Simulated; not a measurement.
BH7N2Si, SMILES `NB[SiH2]N`. The species carries charge 0 and has multiplicity 1.

```xyz
11

N     1.979   -0.128    0.799
B     0.627   -0.437    0.843
Si   -0.704    0.646   -0.227
N    -1.753   -0.239   -1.291
H     2.683   -0.630    1.315
H     2.352    0.631    0.252
H     0.302   -1.369    1.529
H    -1.610    1.398    0.691
H     0.041    1.652   -1.051
H    -1.342   -0.862   -1.969
H    -2.575   -0.663   -0.891
```

Problem. List the harmonic frequencies (cm⁻¹, unscaled) at PBE0-D4/def2-TZVP. (Best estimate.)

Solution. The program gave: 62, 77, 157, 248, 429, 440, 573, 609, 660, 726, 829, 854, 904, 918, 924, 927, 1148, 1359, 1585, 1645, 2151, 2187, 2573, 3590, 3591, 3681, 3681.

Problem. Is this a minimum?

Solution. Yes, all 27 modes are real.

Problem. Give the ideal-gas thermochemistry at 298.15 K and 1 bar (rigid rotor, harmonic oscillator; point group C1, symmetry number 1).

Solution. Zero-point energy 218.5 kJ/mol; H(298) − E = 239.4 kJ/mol; entropy 340.2 J/(mol·K), of which translation 162.5, rotation 106.9, vibration 70.8; G(298) − E = 138.0 kJ/mol. Modes under 100 cm⁻¹ are hindered rotations or soft bends, so the harmonic entropy is rough.

Problem. And at 400, 500, 600, 800 and 1000 K?

Solution. 
```
T (K)  H − E (kJ/mol)  S (J/mol/K)  G − E (kJ/mol)
  400           251.5        375.0           101.5
  500           265.4        405.8            62.5
  600           280.8        433.9            20.5
  800           315.1        483.0           -71.4
 1000           352.9        525.2          -172.3
```

Problem. Rotational constants (cm⁻¹)?

Solution. 0.5198, 0.08806, 0.08357.

Wall times of runs on this molecule (11 atoms): PBE0-D4/def2-TZVP relaxation, 48 s; PBE0-D4/def2-TZVP vibrational analysis, 2.1 min. They ran on 2 threads of Arm Neoverse V2. The hosts were shared, and the program was a development build.
